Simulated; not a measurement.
Values are calculated unless marked as measured or tabulated.
Species: Fl. Configuration: [Rn] 5f13 6d10 7s2 7p3 (a chosen configuration; the ground configuration is not known).

Level of theory: non-relativistic Kohn-Sham, PBE, spin-polarised, spherical densities, point nucleus; open shells are filled with parallel spins first (spin-orbit coupling, left out, can overturn this in heavy ions); relativity is left out, which matters for an element this heavy (a radial shooting solver on a logarithmic mesh with Libxc functionals).

Energy parts (eV):
| part | energy |
|---|---|
| total | -1161715.70 |
| kinetic | 1161530.62 |
| electron-nucleus | -2750428.44 |
| Hartree | 443955.94 |
| exchange-correlation | -16773.82 |

Orbitals (lengths in bohr, moments of r in powers of bohr; <r^-3> diverges for s and p1/2; r(max) is where P^2 peaks):
| orbital | occ. | eigenvalue (eV) | <r^-3> | <r> | r(max) | <1/r> |
|---|---|---|---|---|---|---|
| 1s up | 1 | -156814.3 | - | 0.01325 | 0.008801 | 113.4 |
| 1s down | 1 | -156814.3 | - | 0.01325 | 0.008801 | 113.4 |
| 2s up | 1 | -28434.15 | - | 0.05501 | 0.04735 | 27.14 |
| 2s down | 1 | -28434.09 | - | 0.05501 | 0.04735 | 27.14 |
| 2p up | 3 | -27702.14 | 54910 | 0.04628 | 0.03655 | 27.20 |
| 2p down | 3 | -27702.10 | 54910 | 0.04628 | 0.03655 | 27.20 |
| 3s up | 1 | -7726.530 | - | 0.1348 | 0.1263 | 10.89 |
| 3s down | 1 | -7726.105 | - | 0.1348 | 0.1263 | 10.89 |
| 3p up | 3 | -7351.298 | 13000 | 0.1272 | 0.1178 | 10.87 |
| 3p down | 3 | -7350.897 | 13000 | 0.1272 | 0.1178 | 10.87 |
| 3d up | 5 | -6649.560 | 2419 | 0.1093 | 0.09106 | 10.85 |
| 3d down | 5 | -6649.253 | 2419 | 0.1093 | 0.09106 | 10.85 |
| 4s up | 1 | -2218.861 | - | 0.2773 | 0.2681 | 5.144 |
| 4s down | 1 | -2218.671 | - | 0.2773 | 0.2681 | 5.145 |
| 4p up | 3 | -2032.828 | 3717 | 0.2740 | 0.2634 | 5.081 |
| 4p down | 3 | -2032.631 | 3718 | 0.2740 | 0.2634 | 5.081 |
| 4d up | 5 | -1682.777 | 653.0 | 0.2648 | 0.2493 | 4.961 |
| 4d down | 5 | -1682.561 | 653.0 | 0.2648 | 0.2493 | 4.961 |
| 4f up | 7 | -1189.044 | 186.8 | 0.2430 | 0.2036 | 4.789 |
| 4f down | 7 | -1188.722 | 186.8 | 0.2430 | 0.2036 | 4.790 |
| 5s up | 1 | -567.8336 | - | 0.5378 | 0.5217 | 2.562 |
| 5s down | 1 | -566.8232 | - | 0.5377 | 0.5216 | 2.562 |
| 5p up | 3 | -485.2710 | 1070 | 0.5490 | 0.5287 | 2.483 |
| 5p down | 3 | -484.2587 | 1070 | 0.5490 | 0.5286 | 2.484 |
| 5d up | 5 | -334.5543 | 170.2 | 0.5752 | 0.5429 | 2.317 |
| 5d down | 5 | -333.5442 | 170.2 | 0.5752 | 0.5428 | 2.317 |
| 5f up | 7 | -139.4165 | 38.36 | 0.6394 | 0.5697 | 2.011 |
| 5f down | 6 | -138.4420 | 38.33 | 0.6398 | 0.5696 | 2.011 |
| 6s up | 1 | -103.7503 | - | 1.096 | 1.031 | 1.198 |
| 6s down | 1 | -103.3514 | - | 1.097 | 1.032 | 1.196 |
| 6p up | 3 | -74.8582 | 229.6 | 1.174 | 1.086 | 1.110 |
| 6p down | 3 | -74.5123 | 228.7 | 1.175 | 1.087 | 1.109 |
| 6d up | 5 | -28.1223 | 26.28 | 1.434 | 1.247 | 0.8996 |
| 6d down | 5 | -27.7546 | 26.44 | 1.427 | 1.248 | 0.9029 |
| 7s up | 1 | -10.6243 | - | 2.752 | 2.409 | 0.4524 |
| 7s down | 1 | -9.0932 | - | 2.733 | 2.369 | 0.4588 |
| 7p up | 3 | -5.0797 | 20.40 | 3.357 | 2.839 | 0.3688 |
| 7p down | 0 | -3.4757 | 20.29 | 3.433 | 2.814 | 0.3645 |

The highest occupied level is 7p up at -5.080 eV. Summed over all electrons, <r^2> = 105.7 bohr^2, which gives a Langevin (diamagnetic) susceptibility term of -83.7 x 10^-6 cm^3/mol.

The run behind this took 0.38 s (wall time) on one thread (processor not recorded).
